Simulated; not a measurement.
Molecule: sum formula H$_{2}$OF (charge -1, singlet). SMILES: O.[F-]

Atoms: F1, O2, H3, H4. Bonds: O2-H3, O2-H4.

Optimised bond lengths (Å) and angles (degrees) at several levels: HF/def2-TZVP with the program; B3LYP-D3(BJ)/def2-TZVP with the program; wB97X-V/def2-TZVP with the program.

| coordinate | HF/def2-TZVP | B3LYP-D3(BJ)/def2-TZVP | wB97X-V/def2-TZVP |
|---|---|---|---|
| O2-H3 | 0.940 | 0.962 | 0.960 |
| O2-H4 | 1.010 | 1.083 | 1.079 |
| H3-O2-H4 | 103.1 | 101.9 | 101.7 |
